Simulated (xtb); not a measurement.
xtb input (GFN1-xTB):

```bash
xtb mol.xyz --gfn 1 --sp --chrg 1 --uhf 0
```
mol.xyz:
```
7

N     -1.09895445     0.24210559     0.04933160
C      0.18292093     0.38685930    -0.06554635
O      1.06504916    -0.54321309    -0.00639096
H     -1.55012573    -0.65357977     0.20314888
H     -1.70318167     1.05336799    -0.01456906
H      0.59089722     1.37957484    -0.22917117
H      0.73717246    -1.44955323     0.13967593
```

End of the output:

```
         :::::::::::::::::::::::::::::::::::::::::::::::::::::
         ::                     SUMMARY                     ::
         :::::::::::::::::::::::::::::::::::::::::::::::::::::
         :: total energy             -11.691003938379 Eh    ::
         :: gradient norm              0.018934174473 Eh/a0 ::
         :: HOMO-LUMO gap              5.714594523976 eV    ::
         ::.................................................::
         :: SCC energy               -11.814654380499 Eh    ::
         :: -> electrostatic           0.165309238802 Eh    ::
         :: repulsion energy           0.124889929154 Eh    ::
         :: dispersion energy         -0.001239487034 Eh    ::
         :: halogen bond corr.         0.000000000000 Eh    ::
         :: add. restraining           0.000000000000 Eh    ::
         :: total charge               1.000000000000 e     ::
         :::::::::::::::::::::::::::::::::::::::::::::::::::::

           -------------------------------------------------
          |                Property Printout                |
           -------------------------------------------------

    * Orbital Energies and Occupations

         #    Occupation            Energy/Eh            Energy/eV
      -------------------------------------------------------------
         1        2.0000           -1.0895253             -29.6475
         2        2.0000           -1.0754227             -29.2637
         3        2.0000           -0.9590112             -26.0960
         4        2.0000           -0.9042487             -24.6059
         5        2.0000           -0.8897607             -24.2116
         6        2.0000           -0.8720990             -23.7310
         7        2.0000           -0.8273636             -22.5137
         8        2.0000           -0.7863972             -21.3990
         9        2.0000           -0.7533315             -20.4992 (HOMO)
        10                         -0.5433240             -14.7846 (LUMO)
        11                         -0.3845631             -10.4645
        12                         -0.3687329             -10.0337
        13                         -0.3452382              -9.3944
        14                         -0.3083572              -8.3908
        15                         -0.0511911              -1.3930
        16                         -0.0137512              -0.3742
        17                          0.0472081               1.2846
Note: The following floating-point exceptions are signalling: IEEE_DENORMAL
normal termination of xtb
        18                          0.1590353               4.3276
        19                          0.1943719               5.2891
        20                          0.3108019               8.4573
      -------------------------------------------------------------
                  HL-Gap            0.2100075 Eh            5.7146 eV
             Fermi-level           -0.6483277 Eh          -17.6419 eV

  Mulliken/CM5 charges         n(s)   n(p)   n(d)
     1N    -0.28460 -0.75333   1.426  3.858  0.000
     2C     0.48110  0.53131   0.986  2.533  0.000
     3O    -0.38608 -0.59071   1.665  4.721  0.000
     4H     0.30117  0.48992   0.699  0.000  0.000
     5H     0.30913  0.49675   0.691  0.000  0.000
     6H     0.14526  0.22033   0.855  0.000  0.000
     7H     0.43403  0.60572   0.566  0.000  0.000

Wiberg/Mayer (AO) data.
largest (>0.10) Wiberg bond orders for each atom

 ---------------------------------------------------------------------------
     #   Z sym  total        # sym  WBO       # sym  WBO       # sym  WBO
 ---------------------------------------------------------------------------
     1   7 N    3.481 --     2 C    1.573     4 H    0.882     5 H    0.878
                             3 O    0.147
     2   6 C    3.831 --     1 N    1.573     3 O    1.305     6 H    0.941
     3   8 O    2.268 --     2 C    1.305     7 H    0.796     1 N    0.147
     4   1 H    0.908 --     1 N    0.882
     5   1 H    0.906 --     1 N    0.878
     6   1 H    0.980 --     2 C    0.941
     7   1 H    0.814 --     3 O    0.796
 ---------------------------------------------------------------------------

Topologies differ in total number of bonds
Writing topology from bond orders to xtbtopo.mol

 dipole moment from electron density (au)
     X       Y       Z
  -1.4207  -0.1361   0.1241  total (Debye):    3.641

           -------------------------------------------------
          | TOTAL ENERGY              -11.691003938379 Eh   |
          | GRADIENT NORM               0.018934174473 Eh/α |
          | HOMO-LUMO GAP               5.714594523976 eV   |
           -------------------------------------------------

------------------------------------------------------------------------
------------------------------------------------------------------------
 total:
 SCF:
```

It need not be the lowest isomer of its formula.
